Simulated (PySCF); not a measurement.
PySCF input for tert-butyl 2-methylpropanoate (C8H16O2), SMILES CC(C)C(=O)OC(C)(C)C, PBE/def2-SVP. Coordinates come from a B3LYP-D3(BJ)/def2-SVP optimisation. Other conformers were not sampled.

```python
import numpy as np
from pyscf import gto, scf, dft, lo
from pyscf.data import radii
from pyscf.prop.polarizability import rks as pol

mol = gto.M(
    atom='''
    C    -0.58197988   -2.46016605    1.27029978
    C     0.21946974   -2.14666308   -0.00000000
    C    -0.58197993   -2.46016605   -1.27029976
    C     0.68763428   -0.69746099   -0.00000001
    O     1.84693498   -0.35517352   -0.00000003
    O    -0.36233974    0.14048787    0.00000001
    C    -0.20736954    1.59771793    0.00000000
    C    -1.65075910    2.09618640    0.00000002
    C     0.52140104    2.04252725   -1.26947784
    C     0.52140108    2.04252725    1.26947782
    H    -1.50458597   -1.86131285    1.30365945
    H    -0.85966431   -3.52568768    1.29433236
    H     0.00198520   -2.24129713    2.17803616
    H     1.14762015   -2.73839261   -0.00000002
    H    -1.50458602   -1.86131285   -1.30365940
    H     0.00198512   -2.24129713   -2.17803616
    H    -0.85966435   -3.52568767   -1.29433233
    H    -2.18359431    1.73400916   -0.89189120
    H    -2.18359428    1.73400915    0.89189127
    H    -1.67399559    3.19620345    0.00000003
    H     1.55626885    1.67943035   -1.27815443
    H     0.00122629    1.65918096   -2.16091416
    H     0.52971792    3.14200639   -1.32405515
    H     0.52971798    3.14200639    1.32405513
    H     0.00122637    1.65918096    2.16091415
    H     1.55626891    1.67943035    1.27815438
    ''',
    basis='def2-SVP',
    charge=0,
    spin=0,
    symmetry=True,
    max_memory=1600,
    verbose=4,
)
mf = dft.RKS(mol, xc='pbe').density_fit(auxbasis='def2-universal-jkfit')
mf.grids.level = 3
mf.conv_tol = 1e-10
mf.max_cycle = 100
mf.kernel()
mf.analyze()

# [left out here: the lines that compute and print the populations, bond orders and multipoles]
```

Log of the run:

```
PySCF version 2.14.0

[INPUT] verbose = 4
[INPUT] num. atoms = 26
[INPUT] num. electrons = 80
[INPUT] charge = 0
[INPUT] spin (= nelec alpha-beta = 2S) = 0
[INPUT] symmetry True subgroup None
[INPUT] Mole.unit = angstrom
[INPUT] Symbol           X                Y                Z      unit          X                Y                Z       unit  Magmom
[INPUT]  1 C     -0.581979880000  -2.460166050000   1.270299780000 AA   -1.099782583207  -4.649040055453   2.400518680295 Bohr   0.0
[INPUT]  2 C      0.219469740000  -2.146663080000   0.000000000000 AA    0.414737701230  -4.056605302915   0.000000000000 Bohr   0.0
[INPUT]  3 C     -0.581979930000  -2.460166050000  -1.270299760000 AA   -1.099782677694  -4.649040055453  -2.400518642501 Bohr   0.0
[INPUT]  4 C      0.687634280000  -0.697460990000  -0.000000010000 AA    1.299440463062  -1.318010253668  -0.000000018897 Bohr   0.0
[INPUT]  5 O      1.846934980000  -0.355173520000  -0.000000030000 AA    3.490201282079  -0.671180679498  -0.000000056692 Bohr   0.0
[INPUT]  6 O     -0.362339740000   0.140487870000   0.000000010000 AA   -0.684722872646   0.265483598124   0.000000018897 Bohr   0.0
[INPUT]  7 C     -0.207369540000   1.597717930000   0.000000000000 AA   -0.391871637177   3.019249312007   0.000000000000 Bohr   0.0
[INPUT]  8 C     -1.650759100000   2.096186400000   0.000000020000 AA   -3.119482596634   3.961218202038   0.000000037795 Bohr   0.0
[INPUT]  9 C      0.521401040000   2.042527250000  -1.269477840000 AA    0.985305166663   3.859817104461  -2.398965438804 Bohr   0.0
[INPUT] 10 C      0.521401080000   2.042527250000   1.269477820000 AA    0.985305242252   3.859817104461   2.398965401010 Bohr   0.0
[INPUT] 11 H     -1.504585970000  -1.861312850000   1.303659450000 AA   -2.843255414163  -3.517371518634   2.463559320201 Bohr   0.0
[INPUT] 12 H     -0.859664310000  -3.525687680000   1.294332360000 AA   -1.624530104963  -6.662584115953   2.445933674562 Bohr   0.0
[INPUT] 13 H      0.001985200000  -2.241297130000   2.178036160000 AA    0.003751484302  -4.235437739474   4.115891831799 Bohr   0.0
[INPUT] 14 H      1.147620150000  -2.738392610000  -0.000000020000 AA    2.168687778532  -5.174812054433  -0.000000037795 Bohr   0.0
[INPUT] 15 H     -1.504586020000  -1.861312850000  -1.303659400000 AA   -2.843255508649  -3.517371518634  -2.463559225715 Bohr   0.0
[INPUT] 16 H      0.001985120000  -2.241297130000  -2.178036160000 AA    0.003751333124  -4.235437739474  -4.115891831799 Bohr   0.0
[INPUT] 17 H     -0.859664350000  -3.525687670000  -1.294332330000 AA   -1.624530180552  -6.662584097056  -2.445933617870 Bohr   0.0
[INPUT] 18 H     -2.183594310000   1.734009160000  -0.891891200000 AA   -4.126395213059   3.276802409887  -1.685430100910 Bohr   0.0
[INPUT] 19 H     -2.183594280000   1.734009150000   0.891891270000 AA   -4.126395156367   3.276802390990   1.685430233191 Bohr   0.0
[INPUT] 20 H     -1.673995590000   3.196203450000   0.000000030000 AA   -3.163393198830   6.039949158890   0.000000056692 Bohr   0.0
[INPUT] 21 H      1.556268850000   1.679430350000  -1.278154430000 AA    2.940921902692   3.173663406782  -2.415361817600 Bohr   0.0
[INPUT] 22 H      0.001226290000   1.659180960000  -2.160914160000 AA    0.002317352249   3.135397605493  -4.083535941095 Bohr   0.0
[INPUT] 23 H      0.529717920000   3.142006390000  -1.324055150000 AA    1.001021792074   5.937531558733  -2.502101607320 Bohr   0.0
[INPUT] 24 H      0.529717980000   3.142006390000   1.324055130000 AA    1.001021905458   5.937531558733   2.502101569525 Bohr   0.0
[INPUT] 25 H      0.001226370000   1.659180960000   2.160914150000 AA    0.002317503427   3.135397605493   4.083535922197 Bohr   0.0
[INPUT] 26 H      1.556268910000   1.679430350000   1.278154380000 AA    2.940922016075   3.173663406782   2.415361723113 Bohr   0.0

nuclear repulsion = 591.542967992813
point group symmetry = Cs
symmetry origin: [ 4.72431527e-10 -2.77555756e-17 -4.72431499e-10]
symmetry axis x: [1.00000000e+00 8.48945413e-11 9.36437164e-09]
symmetry axis y: [-8.48945301e-11  1.00000000e+00 -1.19371087e-09]
symmetry axis z: [-9.36437164e-09  1.19371086e-09  1.00000000e+00]
num. orbitals of irrep A' = 131
num. orbitals of irrep A" = 89
number of shells = 108
number of NR pGTOs = 352
number of NR cGTOs = 220
basis = def2-SVP
ecp = {}


[settings echo left out]
init E= -464.505404458213
HOMO (A') = -0.345820198527903  LUMO (A") = -0.095177341112008  gap/eV = 6.82034
cycle= 1 E= -463.759414760103  delta_E= 0.746  |g|=  1.1  |ddm|= 5.06
HOMO (A') = -0.0329353176285632  LUMO (A') = 0.0512510867916198  gap/eV = 2.29083
cycle= 2 E= -462.916103012794  delta_E= 0.843  |g|= 2.27  |ddm|= 3.97
HOMO (A') = -0.219102530442173  LUMO (A") = -0.00418403326740613  gap/eV = 5.84823
cycle= 3 E= -463.943513428493  delta_E= -1.03  |g|= 0.615  |ddm|= 3.28
HOMO (A') = -0.209770977169129  LUMO (A") = -0.0172684845486217  gap/eV = 5.23826
cycle= 4 E= -464.022403943274  delta_E= -0.0789  |g|= 0.143  |ddm|= 0.664
[...]
pop of  7 C 3py           0.00521
pop of  7 C 3pz           0.00338
pop of  7 C 3dxy          0.00027
pop of  7 C 3dyz          0.00045
pop of  7 C 3dz^2         0.00084
pop of  7 C 3dxz          0.00073
pop of  7 C 3dx2-y2       0.00094
pop of  8 C 1s            1.99980
pop of  8 C 2s            1.02163
pop of  8 C 3s            0.00382
pop of  8 C 2px           1.11809
pop of  8 C 2py           1.10782
pop of  8 C 2pz           1.04683
pop of  8 C 3px           0.00338
pop of  8 C 3py           0.00409
pop of  8 C 3pz           0.00387
pop of  8 C 3dxy          0.00043
pop of  8 C 3dyz          0.00033
pop of  8 C 3dz^2         0.00075
pop of  8 C 3dxz          0.00071
pop of  8 C 3dx2-y2       0.00110
pop of  9 C 1s            1.99980
pop of  9 C 2s            1.02163
pop of  9 C 3s            0.00382
pop of  9 C 2px           1.11809
pop of  9 C 2py           1.10782
pop of  9 C 2pz           1.04683
pop of  9 C 3px           0.00338
pop of  9 C 3py           0.00409
pop of  9 C 3pz           0.00387
pop of  9 C 3dxy          0.00043
pop of  9 C 3dyz          0.00033
pop of  9 C 3dz^2         0.00075
pop of  9 C 3dxz          0.00071
pop of  9 C 3dx2-y2       0.00110
pop of  10 H 1s           0.88952
pop of  10 H 2s           0.00798
pop of  10 H 2px          0.00066
pop of  10 H 2py          0.00040
pop of  10 H 2pz          0.00007
pop of  11 H 1s           0.89341
pop of  11 H 2s           0.00641
pop of  11 H 2px          0.00014
pop of  11 H 2py          0.00082
pop of  11 H 2pz          0.00007
pop of  12 H 1s           0.89215
pop of  12 H 2s           0.00664
pop of  12 H 2px          0.00024
pop of  12 H 2py          0.00008
pop of  12 H 2pz          0.00068
pop of  13 H 1s           0.88370
pop of  13 H 2s           0.00923
pop of  13 H 2px          0.00081
pop of  13 H 2py          0.00035
pop of  13 H 2pz          0.00007
pop of  14 H 1s           0.88952
pop of  14 H 2s           0.00798
pop of  14 H 2px          0.00066
pop of  14 H 2py          0.00040
pop of  14 H 2pz          0.00007
pop of  15 H 1s           0.89215
pop of  15 H 2s           0.00664
pop of  15 H 2px          0.00024
pop of  15 H 2py          0.00008
pop of  15 H 2pz          0.00068
pop of  16 H 1s           0.89341
pop of  16 H 2s           0.00641
pop of  16 H 2px          0.00014
pop of  16 H 2py          0.00082
pop of  16 H 2pz          0.00007
pop of  17 H 1s           0.88933
pop of  17 H 2s           0.00738
pop of  17 H 2px          0.00031
pop of  17 H 2py          0.00017
pop of  17 H 2pz          0.00056
pop of  18 H 1s           0.88933
pop of  18 H 2s           0.00738
pop of  18 H 2px          0.00031
pop of  18 H 2py          0.00017
pop of  18 H 2pz          0.00056
pop of  19 H 1s           0.89070
pop of  19 H 2s           0.00618
pop of  19 H 2px          0.00009
pop of  19 H 2py          0.00094
pop of  19 H 2pz          0.00006
pop of  20 H 1s           0.87107
pop of  20 H 2s           0.00909
pop of  20 H 2px          0.00088
pop of  20 H 2py          0.00034
pop of  20 H 2pz          0.00015
pop of  21 H 1s           0.89278
pop of  21 H 2s           0.00698
pop of  21 H 2px          0.00020
pop of  21 H 2py          0.00018
pop of  21 H 2pz          0.00069
pop of  22 H 1s           0.89076
pop of  22 H 2s           0.00608
pop of  22 H 2px          0.00011
pop of  22 H 2py          0.00090
pop of  22 H 2pz          0.00011
pop of  23 H 1s           0.89076
pop of  23 H 2s           0.00608
pop of  23 H 2px          0.00011
pop of  23 H 2py          0.00090
pop of  23 H 2pz          0.00011
pop of  24 H 1s           0.89278
pop of  24 H 2s           0.00698
pop of  24 H 2px          0.00020
pop of  24 H 2py          0.00018
pop of  24 H 2pz          0.00069
pop of  25 H 1s           0.87107
pop of  25 H 2s           0.00909
pop of  25 H 2px          0.00088
pop of  25 H 2py          0.00034
pop of  25 H 2pz          0.00015
 [note: PySCF takes these on meta-Lowdin orbitals]
 ** Mulliken atomic charges  **
charge of    0C =     -0.29459
charge of    1C =     -0.08201
charge of    2C =     -0.29459
charge of    3C =      0.45775
charge of    4O =     -0.42720
charge of    5O =     -0.33977
charge of    6C =      0.24967
charge of    7C =     -0.29710
charge of    8C =     -0.31266
charge of    9C =     -0.31266
charge of   10H =      0.10137
charge of   11H =      0.09914
charge of   12H =      0.10020
charge of   13H =      0.10584
charge of   14H =      0.10137
charge of   15H =      0.10020
charge of   16H =      0.09914
charge of   17H =      0.10225
charge of   18H =      0.10225
charge of   19H =      0.10203
charge of   20H =      0.11847
charge of   21H =      0.09918
charge of   22H =      0.10203
charge of   23H =      0.10203
charge of   24H =      0.09918
charge of   25H =      0.11847
Dipole moment(X, Y, Z, Debye): -1.76919,  0.46156,  0.00000
Mulliken charges [-0.007  -0.0922 -0.007   0.1318 -0.1929 -0.2666 -0.1384  0.0423  0.0383
  0.0383  0.0331  0.0259  0.0292  0.0221  0.0331  0.0292  0.0259  0.0257
  0.0257  0.0228  0.0477  0.0213  0.0214  0.0214  0.0213  0.0477] spin [0. 0. 0. 0. 0. 0. 0. 0. 0. 0. 0. 0. 0. 0. 0. 0. 0. 0. 0. 0. 0. 0. 0. 0.
 0. 0.]
lowdin charges [-0.0569 -0.068  -0.0569  0.0602 -0.1576 -0.064   0.0401 -0.0597 -0.0652
 -0.0652  0.0278  0.0289  0.0304  0.0369  0.0278  0.0304  0.0289  0.0297
  0.0297  0.0318  0.0337  0.0291  0.0327  0.0327  0.0291  0.0337] spin [0. 0. 0. 0. 0. 0. 0. 0. 0. 0. 0. 0. 0. 0. 0. 0. 0. 0. 0. 0. 0. 0. 0. 0.
 0. 0.]
meta_lowdin charges [-0.2946 -0.082  -0.2946  0.4577 -0.4272 -0.3398  0.2497 -0.2971 -0.3127
 -0.3127  0.1014  0.0991  0.1002  0.1058  0.1014  0.1002  0.0991  0.1022
  0.1022  0.102   0.1185  0.0992  0.102   0.102   0.0992  0.1185] spin [0. 0. 0. 0. 0. 0. 0. 0. 0. 0. 0. 0. 0. 0. 0. 0. 0. 0. 0. 0. 0. 0. 0. 0.
 0. 0.]
IAO charges [-0.3991 -0.1383 -0.3991  0.4693 -0.4356 -0.3267  0.2324 -0.4021 -0.4196
 -0.4196  0.1382  0.1349  0.1369  0.1459  0.1382  0.1369  0.1349  0.1392
  0.1392  0.1363  0.1564  0.1355  0.1371  0.1371  0.1355  0.1564] spin [0. 0. 0. 0. 0. 0. 0. 0. 0. 0. 0. 0. 0. 0. 0. 0. 0. 0. 0. 0. 0. 0. 0. 0.
 0. 0.]
bond order C1-C2: Mayer 1.069, Wiberg (Lowdin) 1.032
bond order C2-C3: Mayer 1.069, Wiberg (Lowdin) 1.032
bond order C2-C4: Mayer 0.950, Wiberg (Lowdin) 0.998
bond order C4-O5: Mayer 2.057, Wiberg (Lowdin) 2.215
bond order C4-O6: Mayer 1.174, Wiberg (Lowdin) 1.371
bond order O5-O6: Mayer 0.094, Wiberg (Lowdin) 0.201
bond order O6-C7: Mayer 0.858, Wiberg (Lowdin) 1.002
bond order C7-C8: Mayer 1.065, Wiberg (Lowdin) 1.040
bond order C7-C9: Mayer 1.066, Wiberg (Lowdin) 1.037
bond order C7-C10: Mayer 1.066, Wiberg (Lowdin) 1.037
bond order C1-H11: Mayer 0.961, Wiberg (Lowdin) 0.957
bond order C1-H12: Mayer 0.960, Wiberg (Lowdin) 0.954
bond order C1-H13: Mayer 0.962, Wiberg (Lowdin) 0.957
bond order C2-H14: Mayer 0.904, Wiberg (Lowdin) 0.907
bond order C3-H15: Mayer 0.961, Wiberg (Lowdin) 0.957
bond order C3-H16: Mayer 0.962, Wiberg (Lowdin) 0.957
bond order C3-H17: Mayer 0.960, Wiberg (Lowdin) 0.954
bond order C8-H18: Mayer 0.954, Wiberg (Lowdin) 0.952
bond order C8-H19: Mayer 0.954, Wiberg (Lowdin) 0.952
bond order C8-H20: Mayer 0.955, Wiberg (Lowdin) 0.951
bond order C9-H21: Mayer 0.947, Wiberg (Lowdin) 0.948
bond order C9-H22: Mayer 0.950, Wiberg (Lowdin) 0.952
bond order C9-H23: Mayer 0.952, Wiberg (Lowdin) 0.949
bond order C10-H24: Mayer 0.952, Wiberg (Lowdin) 0.949
bond order C10-H25: Mayer 0.950, Wiberg (Lowdin) 0.952
bond order C10-H26: Mayer 0.947, Wiberg (Lowdin) 0.948
dipole / D [-1.7692  0.4616  0.    ] traceless quadrupole (Buckingham) / D A [[-9.005   0.3604  0.    ]
 [ 0.3604  8.292  -0.    ]
 [ 0.     -0.      0.7129]]
ESP charges [-0.4479  0.2848 -0.4479  0.5697 -0.5202 -0.4569  0.7685 -0.54   -0.6073
 -0.6073  0.115   0.1175  0.1046 -0.0068  0.115   0.1046  0.1175  0.1335
  0.1335  0.1343  0.1808  0.1469  0.1402  0.1402  0.1469  0.1808]
Isotropic polarizability 95.743994524
Polarizability anisotropy 19.4645720157
```

Self-consistency was reached.
